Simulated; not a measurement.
The mean radii <r> (bohr) of the occupied orbitals of an atom or ion are listed with their occupations. All-electron calculation, scalar-relativistic Kohn-Sham, LDA (Slater exchange, Perdew-Wang correlation), spin-polarised, spherical densities, finite nucleus; Fermi nuclear charge, rms radius of each element as measured or else 0.836 A^(1/3) + 0.57 fm. Program: a radial shooting solver on a logarithmic mesh with Libxc functionals.

orbital  occ.      <r>
1s down     1  0.01323
1s up       1  0.01323
2s up       1  0.05553
2s down     1  0.05553
2p up       3  0.05201
2p down     3  0.05201
3s up       1   0.1433
3s down     1   0.1433
3p up       3   0.1479
3p down     3   0.1479
3d up       5   0.1347
3d down     5   0.1347
4s up       1   0.3096
4s down     1   0.3096
4p up       3   0.3343
4p down     3   0.3343
4d up       5   0.3464
4d down     5   0.3464
4f up       7   0.3405
4f down     7   0.3404
5s up       1   0.6395
5s down     1   0.6387
5p up       3   0.7213
5p down     3   0.7201
5d up       5   0.8442
5d down     5   0.8426
6s up       1    1.413
6s down     1    1.421
6p up       3    1.770
6p down     3    1.793
7s up       1    4.037
7s down     1    4.151
5f up       5    1.415
5f down     1    1.509

Name the element and its charge.

Answer. Z = 94, plutonium, charge 0: Pu in [Rn] 5f(up 5, down 1) 7s2. The 1s radius gives Z: for a bare nucleus <r> = (2 gamma + 1)/(2Z) with gamma = sqrt(1 - (Z/c)^2), 0.01306 bohr for Z = 94, and screening makes it slightly larger (0.01323 here). The occupations add up to 94, and the charge is Z minus that.

Timing: the calculation behind this took 0.36 s of wall time on one thread (processor not recorded).
